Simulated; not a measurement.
## Reading a saddle point

A first-order saddle point of CH₈O₂Si, singlet, PBE0-D4/def2-TZVP, with one imaginary mode of 821i cm⁻¹:

```
12
angstrom
Si -1.1474 0.3335 -0.2854
O -1.2115 -0.8620 1.1818
H -0.5822 1.3403 -1.2692
H -1.5877 -0.7350 -1.2193
H -2.2124 1.1846 0.3279
H 0.0680 -0.5750 1.0738
O 0.5641 0.1484 0.3946
C 1.7297 -0.0454 -0.3839
H -1.6978 -0.5377 1.9419
H 2.6037 0.2366 0.2041
H 1.8160 -1.0865 -0.7036
H 1.6577 0.5984 -1.2627
```

Computed with an electronic-structure code (basis: def2-TZVPP and def2-QZVPP); correlated methods freeze the cores. Extrapolation: Hartree–Fock as exp(−7.88 √X), correlation as X^−2.97.

Problem. Which contacts change along the imaginary mode, and what lies on either side? (A judgement: the text doesn't fix the answer.)

Solution. The calculation gives: The step is SiH₄O ([OH][SiH3]) + CH₄O ([CH3][OH]) → CH₆OSi ([CH3][O][SiH3]) + H₂O, with the molecules in contact on both sides. Shortening one way: Si1–O7, O2–H6; lengthening the same way: Si1–O2, H6–O7.
```json
{"pair": "Si1–O7", "one side (Å)": "3.64", "saddle (Å)": "1.85", "other side (Å)": "1.65"}
{"pair": "O2–H6", "one side (Å)": "1.95", "saddle (Å)": "1.32", "other side (Å)": "0.97"}
{"pair": "Si1–O2", "one side (Å)": "1.66", "saddle (Å)": "1.89", "other side (Å)": "4.23"}
{"pair": "H6–O7", "one side (Å)": "0.97", "saddle (Å)": "1.11", "other side (Å)": "1.92"}
```

Problem. Which side is lower, and how far does the saddle lie above each? (An estimate is asked for; the value comes from the calculation.)

Solution. Computed: The side with Si1–O7, O2–H6 short is lower by 1.79 kcal/mol; the saddle lies 29.62 kcal/mol above it and 27.83 kcal/mol above the other (CCSD(T) at an estimated basis limit (MP2 extrapolated from triple and quadruple zeta, plus CCSD(T) − MP2 in triple zeta); electronic energies).

No T1 diagnostic of these runs exceeds 0.012.

Labels in which every atom is bracketed show which atoms are joined, not bond orders.

For scale, one of the runs: CCSD(T)/def2-TZVPP, 247 basis functions, launched by `dft run in.yaml --threads 4 --pin off --events-out ev --progress --plain --max-ram 9574MiB`. Time: 90 s of wall clock on 4 CPU threads of an Arm Neoverse V2; the host was shared. Peak host memory: 5.2 GiB.
